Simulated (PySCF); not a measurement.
2-methoxyethyl acetate, C5H10O3.
Atom-mapped SMILES: `[CH3:1][O:2][CH2:3][CH2:4][O:5][C:6]([CH3:7])=[O:8]` (hydrogens: H9, H10, H11 on C1; H12, H13 on C3; H14, H15 on C4; H16, H17, H18 on C7)

A GFN2-xTB structure was refined with PBE0-D3(BJ)/def2-SVP geometry optimisation, gas phase in PySCF. Its GFN2-xTB values:

```csv
coordinate,GFN2-xTB
C1–O2,1.408 Å
C1–H9,1.095 Å
O2–C3,1.402 Å
C3–C4,1.538 Å
C3–H12,1.093 Å
C4–O5,1.423 Å
C4–H14,1.092 Å
O5–C6,1.342 Å
C6–C7,1.505 Å
C6=O8,1.201 Å
C7–H16,1.086 Å
C1–O2–C3,115.1°
O2–C3–C4,113.5°
C3–C4–O5,110.7°
C4–O5–C6,117.4°
O5–C6–C7,110.7°
O5–C6–O8,123.9°
C7–C6–O8,125.4°
C1–O2–C3–C4,74°
O2–C3–C4–O5,-178°
C3–C4–O5–C6,-83°
C4–O5–C6–C7,-178°
```

How do these coordinates change at the PBE0-D3(BJ)/def2-SVP level?

| coordinate | PBE0-D3(BJ)/def2-SVP (Å or °) | change |
| --- | --- | --- |
| C3–C4 | 1.523 | -0.015 |
| C1–O2 | 1.395 | -0.013 |
| C1–H9 | 1.107 | +0.012 |
| C7–H16 | 1.096 | +0.010 |
| C3–H12 | 1.101 | +0.008 |
| C4–H14 | 1.099 | +0.007 |
| O2–C3 | 1.397 | -0.005 |
| C6–C7 | 1.500 | -0.005 |
| O5–C6 | 1.344 | +0.002 |
| C4–O5 | 1.422 | -0.001 |
| C6=O8 | 1.202 | +0.001 |
| O2–C3–C4 | 111.7 | -1.8 |
| C4–O5–C6 | 116.9 | -0.5 |
| O5–C6–C7 | 111.1 | +0.4 |
| O5–C6–O8 | 123.5 | -0.4 |
| C1–O2–C3 | 114.8 | -0.3 |
| C3–C4–O5 | 110.9 | +0.2 |
| C7–C6–O8 | 125.4 | 0.0 |
| C1–O2–C3–C4 | 84 | +10 |
| O2–C3–C4–O5 | -175 | +3 |
| C4–O5–C6–C7 | -177 | +1 |
| C3–C4–O5–C6 | -84 | -1 |

The energy falls by 0.91 kcal/mol over 8 energy and gradient evaluations, the largest force component goes from 0.0130 to 3.6e-04 Eh/bohr, and the atoms move by 0.147 Å rms after alignment. The bond that changes most is C3–C4 (both ends sp3 carbon bound to oxygen), which shortens by 0.015 Å. Bonds longer at the end by more than 0.005 Å: 9 of 17; shorter: 4. Among the dihedrals that turn most is O5–C6–C7–H18, from 97° to 85°. Rotational constants go from 6263, 869.8, 818.4 to 6338, 869.6, 817.3 MHz.

The run used 162 basis functions and 55 SCF cycles in all. The run took 2.6 min wall on Arm Neoverse N1, one thread, shared host with 64 logical CPUs at a one-minute load of 51, and the process peaked at 0.76 GiB of memory.

Stationary, but not proved a minimum. One conformer, not necessarily the lowest.
